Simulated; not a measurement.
Start from `FC1[SiH2]C1=S` and change one atom or group to get `CC1[SiH2]C1=S`.

PBE0-D4/def2-TZVP geometries, multiplicity 1.

```
                                        property  `FC1[SiH2]C1=S`
size of the dipole moment (B3LYP/def2-TZVPP) / D             3.35
            HOMO–LUMO gap (PBE0/def2-TZVPP) / eV             3.50
  zero-point energy (PBE0-D4/def2-TZVP) / kJ/mol            108.5
             LUMO energy (B3LYP/def2-TZVPP) / eV            -2.87
  size of the dipole moment (PBE/def2-TZVPP) / D             3.05
               HOMO energy (PBE/def2-TZVPP) / eV            -5.09
```

Problem. What does the change do to each property? (An estimate is asked.)

Solution. The calculation gave: 
```json
{"property": "size of the dipole moment (B3LYP/def2-TZVPP) / D", "`CC1[SiH2]C1=S`": "2.99", "shift": "-0.36"}
{"property": "HOMO–LUMO gap (PBE0/def2-TZVPP) / eV", "`CC1[SiH2]C1=S`": "3.57", "shift": "0.07"}
{"property": "zero-point energy (PBE0-D4/def2-TZVP) / kJ/mol", "`CC1[SiH2]C1=S`": "201.7", "shift": "93.2"}
{"property": "LUMO energy (B3LYP/def2-TZVPP) / eV", "`CC1[SiH2]C1=S`": "-2.48", "shift": "0.39"}
{"property": "size of the dipole moment (PBE/def2-TZVPP) / D", "`CC1[SiH2]C1=S`": "2.83", "shift": "-0.22"}
{"property": "HOMO energy (PBE/def2-TZVPP) / eV", "`CC1[SiH2]C1=S`": "-4.78", "shift": "0.31"}
```

With PBE0 the HOMO rises by 0.33 eV and the LUMO rises by 0.40 eV, so the gap widens by about 0.07 eV. PBE moves the HOMO by 0.31 eV and ωB97M-V by 0.33 eV. The zero-point energy changes by 93.2 kJ/mol with +9 modes. Dipoles are sizes alone; their direction can turn.

B3LYP here is the variant with VWN-RPA as its local correlation; programs differ in this.

Wall-clock times of runs on species here (8 to 11 atoms): PBE0-D4/def2-TZVPP single point (2 runs), 4.9 to 13 s each; B97M-V/def2-TZVPP single point (2 runs), 10 to 25 s each; wB97M-V/def2-TZVPP single point (2 runs), 19 to 44 s each; PBE0-D4/def2-TZVP relaxation (2 runs), 40 s to 5.1 min each; PBE0-D4/def2-TZVP vibrational analysis (2 runs), 2.5 to 8.4 min each. They ran on 2 to 4 threads of AMD EPYC or Arm Neoverse V1 (where recorded). Some hosts were shared, and the program was a development build.
